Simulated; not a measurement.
Reaction (formal exchange of groups at the Si–I bond): `C[Si](Cl)(Cl)I` + `O=COCS` → `C[Si](S)(Cl)Cl` + `O=COCI`

Computed with an electronic-structure code on PBE0-D4/def2-TZVP structures; ΔE is electronic, products minus reactants. CBS: MP2 limit from def2 TZ/QZ plus the TZ coupled-cluster correction, frozen cores. Functionals use def2-TZVPP. def2 core potentials past Kr. For I outer-core shells are correlated without core-valence functions, which leaves a few kJ/mol of doubt a bond. Each species was taken in one conformer, which may not be the lowest.

CCSD(T)/CBS gives +4.9 kcal/mol.

**Question.** Another level gave +4.6 kcal/mol. Which?
A. SCS-MP2/def2-TZVPP
B. HF/def2-TZVPP
C. RPA@PBE/def2-TZVPP
D. ωB97X-V/def2-TZVPP

**Answer.** A. SCS-MP2/def2-TZVPP 4.6, ωB97X-V 5.7, RPA@PBE/def2-TZVPP 3.5, HF/def2-TZVPP 6.8 kcal/mol.

**Question.** What do rigid-rotor, harmonic-oscillator terms from PBE0-D4/def2-TZVP frequencies (298.15 K, 1 bar) make of the CCSD(T)/CBS value? (An estimate is asked.)

**Answer.** The program gave: ΔZPE = -0.3 kcal/mol, ΔH = +4.5 kcal/mol, ΔS = -4 J/(mol·K), ΔG = +4.8 kcal/mol. Modes under 50 cm⁻¹ make the entropy rough.

Largest T1 diagnostic among the species: 0.015.

From PBE to PBE0 (25 % exact exchange), in def2-TZVPP and without D4, ΔE moves by +0.9 kcal/mol. In def2-TZVPP, CCSD(T) changes the Hartree–Fock value by −2.9 kcal/mol (the triples alone add −0.5 kcal/mol) and MP2 changes it by −2.1 kcal/mol.

CCSD(T)/CBS has its own doubt, a few kJ/mol and more with outer-core shells, so smaller differences from it don't rank the levels.

Wall times of runs on species here (8 to 9 atoms): PBE0-D4/def2-TZVPP single point (4 runs), 2.9 to 4 s each; wB97X-V/def2-TZVPP single point (4 runs), 5.5 to 11 s each; PBE0-D4/def2-TZVP vibrational analysis (4 runs), 82 s to 3 min each; CCSD(T)/def2-TZVPP single point (4 runs), 99 s to 2.9 min each. They ran on 2 to 4 threads of various Arm Neoverse and Intel Xeon processors (where recorded). Some hosts were shared with other jobs. The program was a development build.
